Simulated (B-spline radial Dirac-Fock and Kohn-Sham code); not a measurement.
## Pu³¹⁺: scattering cross sections and density moments

System: Pu³¹⁺, [Kr] 4d10 4f14 5s2 5p1.

Input file task.json (cfg lists n, l and occupation; rrms is the nuclear radius in fm):

```json
{"items": [{
  "Z": 94,
  "q": 31,
  "cfg": [[1, 0, 2], [2, 0, 2], [2, 1, 6], [3, 0, 2], [3, 1, 6], [3, 2, 10], [4, 0, 2], [4, 1, 6], [4, 2, 10], [4, 3, 14], [5, 0, 2], [5, 1, 1]],
  "A": 244,
  "rrms": 5.8948,
  "do": ["scatter"],
  "s": [0.0, 0.05, 0.1, 0.15, 0.2, 0.25, 0.3, 0.35, 0.4, 0.45, 0.5, 0.6, 0.7, 0.8, 0.9, 1.0, 1.1, 1.2, 1.4, 1.6, 1.8, 2.0, 2.5, 3.0, 3.5, 4.0, 5.0, 6.0],
  "pz": [0, 0.1, 0.14, 0.2, 0.28, 0.39, 0.55, 0.78, 1.1, 1.5, 2.2, 3.0, 4.3, 6.0, 8.5, 12.0, 17.0, 24.0, 33.0, 47.0, 66.0],
  "hv_scatter": [1000, 2000, 5000, 8047.8, 20000, 50000, 100000, 500000]
}]}
```

Run with: `python xray_run.py task.json out`

The computed values come from a radial B-spline solver: relativistic Hartree-Fock (Dirac-Fock) wave functions, averaged over the configuration.

```
Sum of ⟨r⟩                          : 15.33 bohr
Sum of ⟨r²⟩                         : 5.678 bohr²
Sum of ⟨1/r⟩                        : 783.78 per bohr
Langevin diamagnetic susceptibility : -4.50 × 10⁻⁶ cm³/mol
Lamb shielding (α²/3)Σ⟨1/r⟩         : 13910 ppm
```

Coherent scattering is the Thomson cross section weighted by f₀², without anomalous dispersion; incoherent scattering is Klein-Nishina weighted by S. The Lamb formula is the non-relativistic shielding expression. Electron correlation is left out. A dash stands where the photon energy is too low for the approximation behind that column; near and below the binding energies the other columns are rough too.

```tsv
hν (keV)	coherent (b)	incoherent (b)	incoherent per electron (b)
1	2629	–	–
2	2595	–	–
5	2382	1.673	0.0266
8.0478	2061	3.592	0.0570
20	994.5	10.60	0.168
50	299.1	19.81	0.314
100	99.78	23.35	0.371
500	5.672	17.43	0.277
```

Incoherent scattering overtakes coherent scattering between 100 and 500 keV.
